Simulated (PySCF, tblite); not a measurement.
Isomers of C6H11ClSi. Level: GFN2-xTB in tblite, geometry and Hessian alike; calculated harmonic values, unscaled, isolated species. Against measured fundamentals such values can be off by several per cent, at times by over 20. Modes of hydrogen on silicon can be 10 to 20 % off. One conformer each.

Electronic energies: PBE0/pcSseg-1 single points on the GFN2-xTB geometries (PySCF, gas phase).

```csv
SMILES,"electronic energy, lowest = 0 (kcal/mol)"
CCCC1=C[SiH2][C@H]1Cl,53.3
C=C1CCCC[Si@@H]1Cl,0.0
CC1=C[SiH2][C@@H]1CCCl,53.5
```

Q: How do GFN2-xTB zero-point energies change the relative energies?

A: 
```
                SMILES  ZPE (kcal/mol)  of it from modes above 1550 cm⁻¹  electronic (kcal/mol)  with ZPE, lowest = 0 (kcal/mol)  lowest mode (cm⁻¹)  rings
    C=C1CCCC[Si@@H]1Cl            96.5                              48.3                    0.0                              0.0                  55      1
 CCCC1=C[SiH2][C@H]1Cl            93.3                              47.5                   53.3                             50.1                  25      1
CC1=C[SiH2][C@@H]1CCCl            93.1                              47.3                   53.5                             50.1                  56      1
```

The zero-point energies span 3.4 kcal/mol, from `CC1=C[SiH2][C@@H]1CCCl` to `C=C1CCCC[Si@@H]1Cl`. The order is unchanged, ties at the printed digit aside.

Q: And how do the electronic energies of GFN2-xTB itself compare?

A: `C=C1CCCC[Si@@H]1Cl` 0.0; `CCCC1=C[SiH2][C@H]1Cl` 44.0; `CC1=C[SiH2][C@@H]1CCCl` 45.4 kcal/mol, lowest = 0. Against the energies above, taken from the same isomer `C=C1CCCC[Si@@H]1Cl`, the largest difference is 9.3 kcal/mol.

Q: What do entropy and thermal enthalpy add at 298.15 K and 1 bar (rigid rotor, harmonic oscillator, one conformer each)?

A: 
| SMILES | point group | symmetry number | S (cal/(mol K)) | H − H(0) (kcal/mol) | ZPE + H − H(0) − TS (kcal/mol) |
| --- | --- | --- | --- | --- | --- |
| C=C1CCCC[Si@@H]1Cl | C1 | 1 | 94.5 | 6.39 | 74.7 |
| CCCC1=C[SiH2][C@H]1Cl | C1 | 1 | 100.8 | 7.00 | 70.3 |
| CC1=C[SiH2][C@@H]1CCCl | C1 | 1 | 98.9 | 6.93 | 70.5 |

Wall time of the runs with 19 atoms in the input: PBE0/pcSseg-1 NMR shielding in PySCF (3 runs), 50 to 86 s each. They ran on one thread of Arm Neoverse N1 or Arm Neoverse V1. The hosts were shared with other jobs.
